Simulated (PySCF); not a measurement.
These 2 structures share the formula CH7BClPSi. Level of theory: PBE0-D3(BJ)/def2-SVP geometry optimisation, gas phase (PySCF 2.14.0). One conformer each; no zero-point energy, no entropy. No frequencies were run at this level. Point groups hold within 0.08 Å.

Task: Rank from lowest to highest electronic energy at this level (kcal/mol).
A. `[BH2:1][CH2:2][Si@H:3]([PH2:4])[Cl:5]` with H–B1–C2–Si3 -88° and 88°, B1–C2–Si3–P4 -62°, C2–Si3–P4–H 173° and 79°
B. `[CH3:1][B:2]([Cl:3])[PH:4][SiH3:5]` with C1–B2–P4–Si5 137°

Result: B (0.0), A (11.3).

As drawn, the higher has an Si–C bond, which the lower lacks.

```tsv
SMILES	E (Eh)	E rel (kcal/mol)	dipole (D)	point group	A, B, C (MHz)
CB(Cl)P[SiH3]	-1157.40161	0.0	1.47	C1	3069, 1547, 1142
BC[Si@H](P)Cl	-1157.38357	11.3	1.02	C1	2522, 1845, 1155
```

Task: How do the relative energies change in single points at B3LYP/pcSseg-2 (no added dispersion term) on the same geometries?

Result: 
```csv
SMILES,PBE0-D3(BJ)/def2-SVP (kcal/mol),B3LYP/pcSseg-2 (kcal/mol),shift
CB(Cl)P[SiH3],0.0,0.0,0.0
BC[Si@H](P)Cl,11.3,5.8,-5.5
```

Each column counts from its own lowest isomer. The order is unchanged; the largest shift is 5.5 kcal/mol.

Wall times with 12 atoms in the input: B3LYP/pcSseg-2 NMR shielding (2 runs), 44 to 64 s each; PBE0-D3(BJ)/def2-SVP geometry optimisation (2 runs), 60 to 83 s each. They ran on one thread of Arm Neoverse V1 or Intel Xeon Platinum 8259CL. This isn't a like-for-like benchmark. The hosts were shared with other jobs.
